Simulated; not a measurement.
Input:
A basis named .json is the Basis Set Exchange file of that set.

Input:
```yaml
crystal:
  periodic: [false, false, false]
  atoms:
    - {symbol: W, position_ang: [0.00000000, -0.00000000, 0.00000000]}
    - {symbol: F, position_ang: [1.81594034, -0.35520853, -0.31973616]}
    - {symbol: F, position_ang: [-0.78499781, -0.51394131, 1.62655661]}
    - {symbol: F, position_ang: [-1.03094253, 0.86914984, -1.30682045]}
basis:
  gaussian:
    orbitals: def2-TZVPPD.json
    fitting: {mean_field: def2-universal-jkfit, correlation: def2-TZVPPD-RIFIT.json}
total_charge: 1
magnetization: {spin_polarized: true, initial_magnetization: 2}
correlation: {method: mp2, electrons: outside_noble_gas}
```

**Question.** Predict the final energy.

**Answer.** -365.57583 Eh (RI-MP2/def2-TZVPPD). The basis has 179 functions.

This state (charge 1, triplet) is run at the relaxed geometry of the species with charge 0 and multiplicity 4.
